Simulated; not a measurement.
Db II, configuration [Rn] 5f14 6d2 7s2.

All-electron calculation, scalar-relativistic Kohn-Sham, PBEsol, spin-polarised, spherical densities, point nucleus; open shells are filled with parallel spins first (spin-orbit coupling, left out, can overturn this in heavy ions). Program: a radial shooting solver on a logarithmic mesh with Libxc functionals.

Energy parts (hartree):
| part | energy |
|---|---|
| total | -39510.3974 |
| kinetic | 50209.6061 |
| electron-nucleus | -103445.8696 |
| Hartree | 14321.0342 |
| exchange-correlation | -595.1681 |

Orbitals (lengths in bohr, moments of r in powers of bohr; r(max) is where P^2 peaks; r(90%) holds 90 % of the orbital's charge):
| orbital | occ. | eigenvalue (hartree) | r(90%) | r(max) | <r> |
|---|---|---|---|---|---|
| 1s up | 1 | -5965.688 | 0.0208 | 0.006168 | 0.01100 |
| 1s down | 1 | -5965.688 | 0.0208 | 0.006168 | 0.01100 |
| 2s up | 1 | -1177.667 | 0.0728 | 0.03865 | 0.04619 |
| 2s down | 1 | -1177.666 | 0.0728 | 0.03865 | 0.04619 |
| 2p up | 3 | -918.8944 | 0.0743 | 0.03477 | 0.04521 |
| 2p down | 3 | -918.8932 | 0.0743 | 0.03477 | 0.04521 |
| 3s up | 1 | -309.6628 | 0.177 | 0.1109 | 0.1199 |
| 3s down | 1 | -309.6625 | 0.177 | 0.1109 | 0.1199 |
| 3p up | 3 | -239.9967 | 0.192 | 0.1176 | 0.1279 |
| 3p down | 3 | -239.9964 | 0.192 | 0.1176 | 0.1279 |
| 3d up | 5 | -192.6010 | 0.181 | 0.09690 | 0.1173 |
| 3d down | 5 | -192.6002 | 0.181 | 0.09690 | 0.1173 |
| 4s up | 1 | -85.13792 | 0.367 | 0.2457 | 0.2567 |
| 4s down | 1 | -85.13692 | 0.367 | 0.2457 | 0.2567 |
| 4p up | 3 | -62.57229 | 0.409 | 0.2704 | 0.2836 |
| 4p down | 3 | -62.57136 | 0.409 | 0.2704 | 0.2836 |
| 4d up | 5 | -44.51310 | 0.431 | 0.2728 | 0.2928 |
| 4d down | 5 | -44.51199 | 0.431 | 0.2728 | 0.2928 |
| 4f up | 7 | -26.84768 | 0.428 | 0.2315 | 0.2806 |
| 4f down | 7 | -26.84668 | 0.428 | 0.2315 | 0.2806 |
| 5s up | 1 | -20.66758 | 0.724 | 0.4950 | 0.5141 |
| 5s down | 1 | -20.66525 | 0.724 | 0.4950 | 0.5142 |
| 5p up | 3 | -13.32188 | 0.836 | 0.5604 | 0.5895 |
| 5p down | 3 | -13.31996 | 0.836 | 0.5605 | 0.5895 |
| 5d up | 5 | -6.97500 | 0.977 | 0.6210 | 0.6748 |
| 5d down | 5 | -6.97307 | 0.977 | 0.6210 | 0.6747 |
| 5f up | 7 | -1.18564 | 1.40 | 0.7223 | 0.9006 |
| 5f down | 7 | -1.17787 | 1.39 | 0.7220 | 0.8960 |
| 6s up | 1 | -3.43261 | 1.57 | 1.019 | 1.108 |
| 6s down | 1 | -3.41836 | 1.56 | 1.018 | 1.105 |
| 6p up | 3 | -1.68836 | 2.04 | 1.250 | 1.411 |
| 6p down | 3 | -1.65834 | 2.02 | 1.245 | 1.403 |
| 6d up | 2 | -0.41095 | 3.49 | 1.789 | 2.270 |
| 6d down | 0 | -0.36704 | 3.58 | 1.776 | 2.303 |
| 7s up | 1 | -0.51209 | 4.12 | 2.520 | 2.859 |
| 7s down | 1 | -0.47200 | 4.22 | 2.545 | 2.917 |

The highest occupied level is 6d up at -11.182 eV. Spin moment in Bohr magnetons: 2. Summed over all electrons, <r^2> = 71.71 bohr^2, which gives a Langevin (diamagnetic) susceptibility term of -56.8 x 10^-6 cm^3/mol. For comparison, the ionisation energy in NIST's Atomic Spectra Database is 14 eV (theoretical). In exact Kohn-Sham theory the highest level is minus the ionisation energy, but local and semilocal functionals leave it too shallow, through self-interaction and a potential that decays too fast; potentials with the right tail come closer.

Cost: the calculation behind this took 0.56 s of wall time on one thread (processor not recorded).
